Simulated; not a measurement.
Ligand exchange: C2H7GeN + C2H10OSi3 → C2H6GeO + C2H11NSi3

Species: C2H7GeN `C[CH2][Ge][NH2]`, singlet; C2H10OSi3 `C=C[Si](O)([SiH3])[SiH3]`, singlet; C2H6GeO `C[CH2][Ge][OH]`, singlet; C2H11NSi3 `C=C[Si](N)([SiH3])[SiH3]`, singlet. The partners trade NH2 for OH: Ge–NH2 and Si–OH bonds give way to Ge–OH and Si–NH2.

Shapes, held fixed at every level: PBE0-D4/def2-TZVP. Flexible molecules stand in one conformer, not always the lowest. Programs: an electronic-structure code. Electronic energies: no zero-point or thermal term.

Q: Estimate ΔE of this reaction.

A: The highest level, CCSD(T)/def2-TZVPP, gives ΔE = +26.8 kJ/mol; the levels span +20.5 to +31.5. The column of differences is taken from that level and isn't an error. No measured value is set beside it here. Relativity is left out for Ge. Outer-core shells of Ge are correlated, in sets that cover them unevenly.

```csv
level,kind,ΔE (kJ/mol),less CCSD(T)/def2-TZVPP
HF/def2-TZVPP,Hartree–Fock,+31.5,+4.7
PBE-D4/def2-TZVPP,GGA,+20.5,-6.3
BHLYP-D4/def2-TZVPP,global hybrid,+25.8,-1.0
PBE0-D4/def2-TZVPP,global hybrid,+22.8,-4.0
wB97X-V/def2-TZVPP,range-separated hybrid,+22.5,-4.3
MP2/def2-TZVPP,perturbation theory,+26.8,0.0
CCSD/def2-TZVPP,coupled cluster or CI,+27.7,+0.9
CCSD(T)/def2-TZVPP,coupled cluster or CI,+26.8,0.0
```

Cost: 23 timed runs behind this (inputs of 10 to 17 atoms) took 1.2 s to 2.3 min of wall time each (median 2.4 s), on 2 to 4 threads of Intel Xeon 6975P-C (where recorded), plus one NVIDIA H100 GPU for 11 of the runs. Some hosts and some GPUs were shared with other jobs. The program was a development build.
